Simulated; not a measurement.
Reactions of BBr$_{2}$HO (`OB(Br)Br`).

Gas-phase electronic energies from the program, PBE0-D4/def2-TZVP geometries. CCSD(T)/CBS is the MP2 limit (def2-TZVPP, def2-QZVPP) plus CCSD(T) − MP2 in def2-TZVPP, frozen cores. This one scheme is used for every species. DFT in def2-TZVPP. B3LYP here is the variant with VWN-RPA as its local correlation; programs differ in this. def2 core potentials past Kr. For Br, Ge, Sn, Te outer-core shells are correlated without core-valence functions, which leaves a few kJ/mol of doubt a bond. Scalar relativity is left out up to krypton. Each species was taken in one conformer, which may not be the lowest.

```
                                                               reaction  MP2/CBS(def2) (kJ/mol)  B3LYP-D4 (kJ/mol)  PBE-D4 (kJ/mol)
                  `OB(Br)Br` + `CN(C)B(O)F` → `OB(F)Br` + `CN(C)B(O)Br`                     -26                -23              -23
              `OB(Br)Br` + `C[N](C)[GeH]` → `CN(C)B(O)Br` + `[GeH][Br]`                     -83               -101              -90
                    `OB(Br)Br` + `NC[SiH2]F` → `FB(Br)Br` + `NC[SiH2]O`                      44                 40               37
             `OB(Br)Br` + `[NH2][Zn][OH]` → `OB(O)Br` + `[NH2][Zn][Br]`                    -160               -171             -157
                            `OB(Br)Br` + `CCCBr` → `CCB(O)Br` + `BrCBr`                     112                103              102
`OB(Br)Br` + `CN([SiH2]F)[SiH2]Cl` → `ClB(Br)Br` + `CN([SiH2]O)[SiH2]F`                      53                 58               56
                `OB(Br)Br` + `[NH2][AlH2]` → `BrBBr` + `[NH2][AlH][OH]`                     -14                 -5                0
      `OB(Br)Br` + `N[Si](O)(O)[TeH]` → `NB(Br)Br` + `O[Si](O)(O)[TeH]`                     -36                -35              -32
        `OB(Br)Br` + `[BH2][SnH2][NH2]` → `BB(O)Br` + `[NH2][SnH2][Br]`                     -44                -55              -49
```

(1) Give the CCSD(T)/CBS values in the same order. (Best estimate.)

Largest T1 diagnostic: 0.017, for `[NH2][Zn][OH]`.

Results:

(1) The calculation gave: -24, -89, 42, -168, 108, 56, -11, -36, -48 kJ/mol.

Wall-clock times of runs on species here (3 to 14 atoms): PBE-D4/def2-TZVPP single point (27 runs), 0.65 to 15 s each on 2 to 4 threads, plus one NVIDIA H100 GPU for 4 of the runs; PBE0-D4/def2-TZVP vibrational analysis (23 runs), 14 s to 3.4 min each on 2 to 4 threads, plus one NVIDIA H100 GPU for 2 of the runs. They ran on various AMD EPYC, Arm Neoverse and Intel Xeon processors (where recorded). Some hosts and some GPUs were shared with other jobs. The program was a development build.
